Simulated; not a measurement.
Consider the formal exchange of groups at the In–C bond: `C#[C][InH2]` + `COCOC=O` → `C[O][InH2]` + `C#CCOC=O`.

Gas-phase electronic energies from the program, PBE0-D4/def2-TZVP geometries. CBS: MP2 limit from def2 TZ/QZ plus the TZ coupled-cluster correction, frozen cores. DFT in def2-TZVPP. B3LYP here is the variant with VWN-RPA as its local correlation; programs differ in this. Elements past krypton have def2 core potentials. For In outer-core shells are correlated without core-valence functions, which leaves a few kJ/mol of doubt a bond. Each species was taken in one conformer, which may not be the lowest.

`C#[C][InH2]`:

```xyz
6

C    -1.758    0.739    0.337
C    -0.660    0.277    0.127
In    1.244   -0.523   -0.239
H    -2.726    1.146    0.523
H     2.504   -0.047    0.820
H     1.397   -1.592   -1.568
```

`COCOC=O`:

Z-matrix (Å, degrees):
```
C
O 1 1.412
H 1 1.094 2 111.4
H 1 1.089 2 106.9 3 -119.4
H 1 1.097 2 110.8 3 121.7
C 2 1.364 1 114.1 3 -66.9
O 6 1.443 2 108.6 1 71.3
H 6 1.090 2 108.4 1 -170.6
H 6 1.097 2 112.9 1 -48.1
C 7 1.328 6 115.5 2 179.7
O 10 1.197 7 125.7 6 -0.2
H 10 1.100 7 109.6 6 179.9
```

`C[O][InH2]`:

Cartesian coordinates in Å:
```
C -0.056 -0.996 0.816
O -0.227 -0.601 -0.514
In 0.046 1.258 -1.160
H -0.988 -1.421 1.211
H 0.240 -0.175 1.487
H 0.717 -1.772 0.889
H 0.513 2.317 0.104
H -0.245 1.390 -2.832
```

`C#CCOC=O`:

```xyz
10

C     1.296   -1.773    0.862
C     0.950   -0.852    0.177
C     0.547    0.261   -0.662
O    -0.872    0.291   -0.870
C    -1.581    0.932    0.065
O    -1.140    1.485    1.026
H     1.599   -2.587    1.477
H     0.870    1.205   -0.217
H     0.979    0.164   -1.659
H    -2.647    0.876   -0.199
```

Task: Is it downhill or uphill in electronic energy at CCSD(T)/CBS, and by how much? (An estimate is asked.)

Result: the program gave: Downhill: ΔE = -6.1 kcal/mol.

Task: What do these levels give: r2SCAN-D4, PBE0-D4, ωB97M-V, PBE, B3LYP, HF/def2-TZVPP, MP2/def2-TZVPP, SCS-MP2/def2-TZVPP, CCSD(T)/def2-TZVPP, HF/def2-QZVPP, SCS-MP2/def2-QZVPP, CCSD/CBS(def2)? (Estimate.)

Result: the program gave: r2SCAN-D4 -6.5, PBE0-D4 -5.6, ωB97M-V -4.2, PBE -7.8, B3LYP -6.6, HF/def2-TZVPP -0.4, MP2/def2-TZVPP -4.7, SCS-MP2/def2-TZVPP -4.1, CCSD(T)/def2-TZVPP -3.4, HF/def2-QZVPP -0.8, SCS-MP2/def2-QZVPP -5.7, CCSD/CBS(def2) -5.8 kcal/mol.

Largest T1 diagnostic among the species: 0.017.

From PBE to PBE0 (25 % exact exchange), in def2-TZVPP and without D4, ΔE moves by +2.5 kcal/mol. In def2-TZVPP, CCSD(T) changes the Hartree–Fock value by −3.0 kcal/mol (the triples alone add −0.4 kcal/mol) and MP2 changes it by −4.3 kcal/mol.

Wall times of runs on species here (6 to 12 atoms): PBE0-D4/def2-TZVPP single point (4 runs), 1.4 to 3.5 s each on 2 to 4 threads; r2SCAN-D4/def2-TZVPP single point (4 runs), 2.4 to 5 s each on 2 to 4 threads; MP2/def2-QZVPP single point (4 runs), 5 to 35 s each on 2 to 4 threads, plus one NVIDIA H100 GPU for one of the runs; wB97M-V/def2-TZVPP single point (4 runs), 4.9 to 12 s each on 2 to 4 threads; CCSD(T)/def2-TZVPP single point (4 runs), 6 s to 4.1 min each on 2 to 4 threads, plus one NVIDIA H100 GPU for one of the runs; PBE0-D4/def2-TZVP vibrational analysis (3 runs), 46 s to 3.2 min each on 2 to 4 threads. They ran on AMD EPYC 7R13 or Arm Neoverse V2 (where recorded). Some hosts and some GPUs were shared with other jobs. The program was a development build.
